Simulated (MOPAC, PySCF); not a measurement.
[Ta(=O)(N(CH3)2)3], neutral singlet in the gas phase. 

Cartesian coordinates (Å):
```xyz
29

Ta    -0.0323    -0.1372     0.1069
O      1.5589    -0.3692     0.7984
N     -0.0432     1.5654    -0.9764
C     -1.1209     1.8790    -1.8951
C      1.0110     2.5664    -0.9811
H     -1.6318     2.8366    -1.6305
H     -0.7546     1.9796    -2.9457
H     -1.8953     1.0823    -1.9009
H      1.4562     2.6884    -1.9983
H      0.6259     3.5678    -0.6708
H      1.8226     2.2810    -0.2848
N     -1.3893    -0.0086     1.5951
C     -1.1347    -0.3120     2.9938
C     -2.7397     0.4653     1.3592
H     -1.2994     0.5813     3.6439
H     -1.8118    -1.1176     3.3676
H     -0.0902    -0.6498     3.1355
H     -3.5062    -0.3002     1.6322
H     -2.9661     1.3850     1.9515
H     -2.8989     0.7254     0.2908
N     -0.4720    -1.7066    -1.0832
C     -1.8185    -1.9448    -1.5670
C      0.4675    -2.7336    -1.5024
H     -1.8693    -1.9436    -2.6830
H     -2.2161    -2.9293    -1.2196
H     -2.5248    -1.1680    -1.2035
H      0.1535    -3.7456    -1.1490
H      0.5468    -2.7862    -2.6152
H      1.4765    -2.5278    -1.0967
```
Charge 0, spin multiplicity 1.

All levels are single points at this geometry (PBE-D3(BJ)/def2-SVP); Pople sets use spherical d functions. Orbital energies aren't observables, and empty levels follow the basis.

```json
[
 {"level": "TPSSh-D3(BJ)/def2-TZVP in PySCF", "HOMO (eV)": "-5.24", "LUMO (eV)": "-0.31", "gap (eV)": "4.93", "dipole (D)": "3.63", "vertical IE, Delta-SCF (eV)": "–"},
 {"level": "B3LYP/6-31G* (LANL2DZ on Ta) in PySCF", "HOMO (eV)": "-5.44", "LUMO (eV)": "-0.07", "gap (eV)": "5.37", "dipole (D)": "3.76", "vertical IE, Delta-SCF (eV)": "7.03"},
 {"level": "BP86/6-31G* (LANL2DZ on Ta) in PySCF", "HOMO (eV)": "-4.53", "LUMO (eV)": "-0.73", "gap (eV)": "3.80", "dipole (D)": "3.60", "vertical IE, Delta-SCF (eV)": "–"},
 {"level": "M06-2X/6-31G* (LANL2DZ on Ta) in PySCF", "HOMO (eV)": "-6.90", "LUMO (eV)": "0.86", "gap (eV)": "7.77", "dipole (D)": "3.83", "vertical IE, Delta-SCF (eV)": "–"},
 {"level": "PBE/6-31G* (LANL2DZ on Ta) in PySCF", "HOMO (eV)": "-4.42", "LUMO (eV)": "-0.63", "gap (eV)": "3.79", "dipole (D)": "3.61", "vertical IE, Delta-SCF (eV)": "6.68"},
 {"level": "SVWN5/6-31G* (LANL2DZ on Ta) in PySCF", "HOMO (eV)": "-4.51", "LUMO (eV)": "-0.76", "gap (eV)": "3.75", "dipole (D)": "3.75", "vertical IE, Delta-SCF (eV)": "–"},
 {"level": "HF/6-31G* (LANL2DZ on Ta) in PySCF", "HOMO (eV)": "-8.77", "LUMO (eV)": "2.79", "gap (eV)": "11.55", "dipole (D)": "4.26", "vertical IE, Delta-SCF (eV)": "–"},
 {"level": "PM6 in MOPAC", "HOMO (eV)": "-6.17", "LUMO (eV)": "1.09", "gap (eV)": "7.26", "dipole (D)": "2.77", "vertical IE, Delta-SCF (eV)": "–"},
 {"level": "PM7 in MOPAC", "HOMO (eV)": "-6.77", "LUMO (eV)": "0.98", "gap (eV)": "7.75", "dipole (D)": "4.14", "vertical IE, Delta-SCF (eV)": "–"}
]
```
